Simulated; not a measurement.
All-electron atom: Rn II in [Hg] 6p5. Method: Dirac Kohn-Sham, PBEsol, spin-unpolarised, spherical densities, finite nucleus; open shells fill j = l - 1/2 first; Fermi nuclear charge, rms radius 5.6915 fm; computed with a radial shooting solver on a logarithmic mesh with Libxc functionals.

Spin-orbit splittings of the eigenvalues, e(l+1/2) - e(l-1/2), with zeta = 2 splitting/(2l+1) and mean radii in bohr:

| shell | occ. | splitting (eV) | zeta (eV) | <r> j=l-1/2 | <r> j=l+1/2 |
|---|---|---|---|---|---|
| 2p | 6 | 2749 | 1833 | 0.05103 | 0.06046 |
| 3p | 6 | 621.7 | 414.4 | 0.1533 | 0.1704 |
| 3d | 10 | 130.2 | 52.09 | 0.1475 | 0.1526 |
| 4p | 6 | 156.4 | 104.2 | 0.3564 | 0.3917 |
| 4d | 10 | 29.14 | 11.66 | 0.3925 | 0.4035 |
| 4f | 14 | 7.042 | 2.012 | 0.4044 | 0.4102 |
| 5p | 6 | 32.78 | 21.85 | 0.8112 | 0.8956 |
| 5d | 10 | 4.433 | 1.773 | 1.057 | 1.092 |
| 6p | 5 | 3.963 | 2.642 | 2.151 | 2.437 |

Timing: the run behind this took 0.14 s (wall time) on one thread (processor not recorded).
